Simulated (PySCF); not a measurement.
C₅H₅In, charge -1, doublet, at the geometry of the source list (a state made from the parent by changing its charge; the spin is typed, not shown lowest) (core potentials on In) (in this run its highest filled SCF level lies above zero, so its values depend strongly on the basis, on diffuse functions most of all). Base run: DF-R2SCAN/def2-SV(P) run with PySCF.

PySCF was given this input:
```python
from pyscf import gto, scf, dft

mol = gto.M(
    atom='''
In    1.501800    0.151700   -1.546400
C     0.369900   -1.040900    0.483500
C    -0.638200   -0.901100   -0.483900
C    -0.919200    0.469000   -0.623200
C    -0.083900    1.174800    0.257200
C     0.713800    0.241200    0.941200
H     0.727000   -1.974500    0.893000
H    -1.190700   -1.707400   -0.944100
H    -1.723600    0.891100   -1.207500
H    -0.135200    2.233100    0.466700
H     1.378200    0.463100    1.763700
''',
    basis='def2-sv(p)',
    ecp={'In': 'def2-sv(p)'},
    charge=-1,
    spin=1,
    verbose=4,
)

mf = dft.UKS(mol)
mf.xc = 'r2scan'
mf = mf.density_fit(auxbasis='def2-universal-jkfit')
mf.kernel()
```

The base run was repeated with changes; each row names its change, and settings that it needs were set with it.

| change | ΔE vs base (kcal/mol) | <S^2> | SCF cycles | outcome |
|---|---|---|---|---|
| base | 0.000 | 0.754 | 28 | converged |
| charge = -2; multiplicity = 1 | - | - | 50 | not converged |
| charge = 0; multiplicity = 3; reference = restricted open-shell | - | - | 50 | not converged |
| reference = restricted open-shell | - | - | 50 | not converged |
| charge = 0; multiplicity = 3 | 79.4 | 2.009 | 28 | converged |
| charge = 1; multiplicity = 2 | 171.6 | 0.776 | 34 | converged |
| charge = 1; multiplicity = 2; reference = restricted open-shell | - | - | 50 | not converged |
| charge = 0; multiplicity = 1 | -22.68 | 0.000 | 13 | converged |
| charge = -1; multiplicity = 4 | 82.3 | 3.755 | 18 | converged |

Open shells are given as the SCF converged; they aren't shown to be the lowest states, and a large step between rows can be another state.

All states are at the same geometry, so the differences are vertical. Another spin state of an ion may lie lower. Anions depend strongly on diffuse functions, and one that lies above the neutral species isn't bound at this level. A row whose <S^2> is well above S(S+1) is a mixture of spin states.
